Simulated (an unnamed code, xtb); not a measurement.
# A geometry optimisation of CH2ClFGa− with r2SCAN-D4/def2-SVPD

The starting geometry of this gas-phase singlet has its atoms placed at random.

```yaml
atoms:
  - { symbol: C, position_ang: [-1.6200, 1.0182, -0.2773] }
  - { symbol: Cl, position_ang: [-0.5351, 0.4351, 0.7128] }
  - { symbol: F, position_ang: [0.4225, -1.6342, 0.7295] }
  - { symbol: Ga, position_ang: [1.2734, 0.7084, -0.6633] }
  - { symbol: H, position_ang: [1.6589, -0.0643, 0.6450] }
  - { symbol: H, position_ang: [0.6225, -0.8317, 0.4044] }
```

**Question.** One run relaxed it with r2SCAN-D4/def2-SVPD. What is a likely outcome?

**Answer.** It falls apart into CHClGa + FH (formulas without charges). Distances that change by over a tenth: Ga4–H6 (1.98 → 2.78 Å). Contacts that open: Cl2–Ga4 (2.29 → 3.35 Å). Contacts that close: C1–Ga4 (2.94 → 1.81 Å).

The energy falls by 5.92 eV over 40 steps:

```json
{"step": "1", "E − E(last) (eV)": "5.921"}
{"step": "5", "E − E(last) (eV)": "2.972"}
{"step": "10", "E − E(last) (eV)": "2.415"}
{"step": "14", "E − E(last) (eV)": "0.975"}
{"step": "18", "E − E(last) (eV)": "0.694"}
{"step": "23", "E − E(last) (eV)": "0.514"}
{"step": "27", "E − E(last) (eV)": "0.059"}
{"step": "31", "E − E(last) (eV)": "0.001"}
{"step": "36", "E − E(last) (eV)": "0.000"}
{"step": "40", "E − E(last) (eV)": "0.000"}
```

Final geometry (Å):

```xyz
6

C    -1.2393    1.0691    0.0133
Cl   -2.7008    1.7906   -0.5842
F     2.1323   -2.2500    1.2190
Ga    0.3958    0.5214   -0.5265
H     1.4576   -0.0894    0.5150
H     1.7766   -1.4102    0.9145
```

From the same start GFN2-xTB ends elsewhere, in pieces: CClFGa + H2.

From so rough a start the end depends on the optimiser's path, so another program may land elsewhere. The end wasn't checked by frequencies. Run with the unnamed code, 2.4 min on 2 threads of Arm Neoverse V2, on a shared host.
